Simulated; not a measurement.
Values are calculated unless marked as measured or tabulated.
Mg4+, configuration [He] 2s1 2p4 3s1 (not the ground configuration). Level of theory: scalar-relativistic Kohn-Sham, PBE, spin-polarised, spherical densities, point nucleus; open shells are filled with parallel spins first (a radial shooting solver on a logarithmic mesh with Libxc functionals).

Local quantities along the radius. ELF = 1/(1 + alpha^2) is the electron localisation function; alpha = (tau - tau_W)/tau_unif compares the Pauli kinetic energy density with that of the uniform gas (summed over spins); 4 pi r^2 rho is in e/bohr; s = |grad rho|/(2 (3 pi^2)^(1/3) rho^(4/3)) is the reduced gradient; -r V(r) is the screened charge that the Kohn-Sham potential of spin up presents (atomic units). tau is taken from the large components.

r (bohr),ELF,alpha,4 pi r^2 rho,s,-r V(r)
0.004173,1.000,0.006659,0.2187,0.4187,11.93
0.004668,1.000,0.006738,0.2701,0.4172,11.92
0.005263,1.000,0.006842,0.3382,0.4162,11.90
0.005886,1.000,0.006960,0.4165,0.4158,11.88
0.006584,1.000,0.007099,0.5119,0.4159,11.87
0.007423,1.000,0.007276,0.6372,0.4166,11.85
0.008303,1.000,0.007471,0.7799,0.4177,11.82
0.009287,1.000,0.007699,0.9521,0.4194,11.80
0.01047,1.000,0.007988,1.175,0.4217,11.77
0.01171,1.000,0.008307,1.426,0.4246,11.73
0.0131,1.000,0.008681,1.724,0.4281,11.70
0.01477,1.000,0.009159,2.104,0.4325,11.65
0.01652,1.000,0.009691,2.522,0.4375,11.61
0.01863,1.000,0.01038,3.045,0.4438,11.55
0.02083,1.000,0.01115,3.610,0.4507,11.50
0.0233,1.000,0.01209,4.254,0.4586,11.43
0.02628,1.000,0.01332,5.032,0.4685,11.36
0.02939,1.000,0.01476,5.840,0.4792,11.28
0.03287,1.000,0.01655,6.718,0.4915,11.19
0.03706,1.000,0.01901,7.723,0.5067,11.09
0.04146,1.000,0.02198,8.697,0.5232,10.98
0.04637,0.999,0.02586,9.677,0.5421,10.87
0.05228,0.999,0.03145,10.69,0.5657,10.73
0.05848,0.999,0.03861,11.55,0.5913,10.59
0.06541,0.998,0.04853,12.27,0.6208,10.44
0.07375,0.996,0.06383,12.84,0.6574,10.27
0.08249,0.993,0.08489,13.11,0.6969,10.09
0.09226,0.987,0.1163,13.11,0.7419,9.907
0.104,0.972,0.1687,12.78,0.7961,9.696
0.1164,0.943,0.2459,12.17,0.8509,9.488
0.1301,0.881,0.3674,11.32,0.9066,9.270
0.1467,0.753,0.5729,10.23,0.9588,9.026
0.1641,0.575,0.8599,9.176,0.9869,8.787
0.1851,0.385,1.265,8.136,0.9722,8.520
0.207,0.269,1.648,7.378,0.8976,8.259
0.2315,0.223,1.869,6.917,0.7646,7.997
0.261,0.238,1.788,6.794,0.5960,7.737
0.292,0.312,1.484,6.997,0.4679,7.514
0.3266,0.438,1.133,7.411,0.4002,7.293
0.3682,0.590,0.8329,7.922,0.3932,7.045
0.4118,0.704,0.6484,8.285,0.4315,6.807
0.4606,0.775,0.5386,8.381,0.4987,6.566
0.5194,0.813,0.4801,8.073,0.5951,6.311
0.5809,0.820,0.4683,7.380,0.7073,6.079
0.6498,0.801,0.4988,6.360,0.8441,5.854
0.7326,0.735,0.6000,5.058,1.023,5.623
0.8195,0.601,0.8147,3.830,1.217,5.420
0.9166,0.387,1.259,2.752,1.414,5.238
1.033,0.183,2.112,1.879,1.548,5.077
1.156,0.105,2.925,1.356,1.486,4.945
1.293,0.112,2.815,1.067,1.239,4.823
1.458,0.250,1.730,0.9171,1.010,4.793
1.63,0.582,0.8475,0.8267,1.022,4.798
1.838,0.885,0.3603,0.7071,1.267,4.736
2.056,0.974,0.1633,0.5566,1.662,4.631
2.3,0.994,0.07680,0.3904,2.231,4.536
2.593,0.999,0.03572,0.2312,3.129,4.482
2.9,1.000,0.01812,0.1224,4.437,4.466
3.244,1.000,0.009508,0.05527,6.574,4.438
3.658,1.000,0.004961,0.01933,10.61,4.363
4.091,1.000,0.002808,0.005901,17.61,4.269
4.576,1.000,0.001643,0.001446,31.21,4.179
5.16,1.000,0.0009537,0.0002454,62.54,4.104

On this mesh the ELF has minima near r = 0.23, 1.2 bohr, which separate the shells, and maxima near 0.58 (0.82).

Timing: the calculation behind this needed 0.12 s of wall time on one thread (processor not recorded).
